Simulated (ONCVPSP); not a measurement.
Pa (Z = 91): one change to an ONCV potential, before and after

```
Element                 : Pa (Z = 91)
Generator               : ONCVPSP 4.0.1
Type                    : optimised norm-conserving Vanderbilt (ONCV)
Functional              : PBE
Relativity              : scalar-relativistic
Frozen core             : [Xe] 4f14 5d10
Valence charge          : 13
Reference configuration : 5f2 6s2 6p6 6d1 7s1.75 7p0.25
Partial waves           : 6s+7s: rc 2.85 bohr, ncon 4, nbas 8, qcut 5 1/bohr, 2 projectors; 6p+7p: rc 3.35 bohr, ncon 5, nbas 9, qcut 4.6 1/bohr, 2 projectors; 6d: rc 4.00 bohr, ncon 3, nbas 7, qcut 3.5 1/bohr, 2 projectors, debl 1.4 Ha; 5f: rc 1.65 bohr, ncon 5, nbas 10, qcut 8.6 1/bohr, 1 projector
Local potential         : polynomial inside 1.15 bohr (lpopt 3, dvloc0 6 Ha)
Core correction         : Teter function, fcfact 3, rcfact 1.1
```

Change: core correction Teter function, fcfact 3, rcfact 1.56.

Cutoffs: the cutoffs (Ha) at which the residual kinetic energy of the hardest occupied pseudo-wave falls to 1 and 0.1 mHa per electron; they do not see the model core or the augmentation charge, which bear on the density cutoff. Errors are all-electron minus pseudo energies relative to the spin-unpolarised reference configuration.

Task: Predict the effect on cutoff, ghosts and configuration errors.

Result: The potential gets neither clearly harder nor softer (35 Ha and 100 Ha → 35 Ha and 100 Ha); both files keep a bound ghost (d, s); of the 3 tests that both files solve, the error grows in 2 and shrinks in 0 by more than 15 % and 0.3 meV (median size 3.8 → 4.5 meV). A model core, the more so a compact one, raises the density cutoff, which this test does not measure.

```tsv
quantity	base	changed
cutoff, loose	35 Ha	35 Ha
cutoff, tight	100 Ha	100 Ha
bound ghosts	s, d	s, d
GHOST(+) flags under 300 eV	p at 48.9 eV	p at 48.9 eV
tests with a reliable result	3 of 4	3 of 4
error for 5f2 6s2 6p6 6d1 7s2 7p0, meV [ΔE -0.75 eV]	+0.3	+0.3
error for 5f2 6s2 6p6 6d1 7s1 7p0, meV [ΔE 5.83 eV]	-3.8	-4.5
error for 5f2 6s2 6p6 6d1 7s0 7p0, meV [ΔE 17.66 eV]	-13	-21
s: phases at 2.89 bohr within 0.05 rad from the reference energy up to (Ha; the scan ends near 5)	3.0	3.0
p: phases at 3.39 bohr within 0.05 rad from the reference energy up to (Ha; the scan ends near 5)	1.5	1.5
d: phases at 4.06 bohr within 0.05 rad from the reference energy up to (Ha; the scan ends near 5)	2.2	2.2
f: phases at 1.68 bohr within 0.05 rad from the reference energy up to (Ha; the scan ends near 5)	2.6	2.6
rms error of d²Exc/dni dnj with the model core, mHa	2.78	1.43
```

 A true bound ghost makes a file unfit for plane-wave use even where its test errors are small: the radial tests pick states by their node count and pass the ghost by.

Cost: of two timed runs behind this, the shorter took 8.4 s of wall time and the longer 8.5 s, on one thread (processor not recorded).
